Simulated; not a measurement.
The numbers below are computed, except where a source is named.
All-electron atom: the gallium ion Ga3+ in [Ne] 3s1 3p6 3d10 4s1 (not the ground configuration).

Code: a radial shooting solver on a logarithmic mesh with Libxc functionals. Model: Dirac Kohn-Sham, PBE, spin-unpolarised, spherical densities, point nucleus.

Energy parts (Ry):
part                       energy
total                 -3872.82144
kinetic                3949.41157
electron-nucleus      -9257.58560
Hartree                1583.40730
exchange-correlation   -148.05471

Orbitals (lengths in bohr, moments of r in powers of bohr; r(90%) holds 90 % of the orbital's charge):
orbital  occ.  eigenvalue (Ry)  r(90%)
1s1/2       2        -755.3608  0.0868
2s1/2       2        -96.15632   0.337
2p1/2       2        -85.53499   0.308
2p3/2       4        -83.49912   0.313
3s1/2       1        -14.14167   0.966
3p1/2       2        -10.68817    1.02
3p3/2       4        -10.41535    1.03
3d3/2       4         -4.58707    1.25
3d5/2       6         -4.54984    1.26
4s1/2       1         -2.90989    2.76

The highest occupied level is 4s1/2 at -39.591 eV. Summed over all electrons, <r^2> = 15.15 bohr^2, which gives a Langevin (diamagnetic) susceptibility term of -12 x 10^-6 cm^3/mol. The density falls to 0.001 e/bohr^3 at r = 3.08 bohr.

Time and hardware: the run behind this took 0.11 s of wall time on one thread (processor not recorded).
